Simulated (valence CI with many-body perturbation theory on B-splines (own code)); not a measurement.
**Questions on Fr LXXIV**

Level of theory: configuration interaction combined with many-body perturbation theory (CI+MBPT): four valence electrons over a frozen Dirac-Fock core [Ne], a basis of 9 s, 9 p, 8 d, 6 f, 3 g, 1 h functions for each j, with the one-electron correlation potential Σ1, the two-electron term Σ2, the three-electron term Σ3, Breit, model QED; selected CI, second order for the rest, scaled by the run's own slope (own B-spline code, finite nucleus).

No measured spectrum was set against this ion. As an estimate, large intervals hold to a few tenths of a per cent, small ones and those within an open d or f shell to about a per cent.

Levels are named by their leading jj configuration (3d3/2^4 stands for four electrons in 3d with j = 3/2), which in mixed levels can hold well under half, so a name can repeat and another be missing.

Rates and lifetimes use the calculated energies. Strong lines usually hold to 10 to 20 %, long lifetimes can be off by a factor of two.

Task: What is the ground level?

Result: (3s^2 3p1/2^2) J=0, composition 68 % 3s²3p² ³P + 32 % 3s²3p² ¹S.

Task: Where does the other parity begin?

Result: At (3s 3p1/2^2 3p3/2) J=2, 73.30 Ry.

Task: How well does LS coupling describe the low levels?

Result: Among the lowest 20 levels the leading LS term, summed over configurations, holds 58 % on average. For single configurations the figures are 55 % in LS and 93 % in jj coupling. Terms mix most in the J = 2 level at 108.88 Ry, where the leading one holds 26 %.

Task: Name the longest-lived excited levels whose lifetime is computed, and their main decay.

Result: (3s^2 3p1/2 3p3/2) J=2 at 57.80 Ry lives 9.56 ns, mostly by E2 to (3s^2 3p1/2^2) J=0.

Task: What are the static dipole polarisabilities of the lowest levels?

Result: (3s^2 3p1/2^2) J=0 0.000867 bohr³, of which the core gives 2.09e-05.

Task: What is the ionisation energy?

Result: 9895.7 eV; NIST lists 9890 ± 90 eV (theoretical).

Timing: the calculation behind this took 34 s of wall time on one thread of Arm Neoverse V1. The host was shared, so the time is rough.
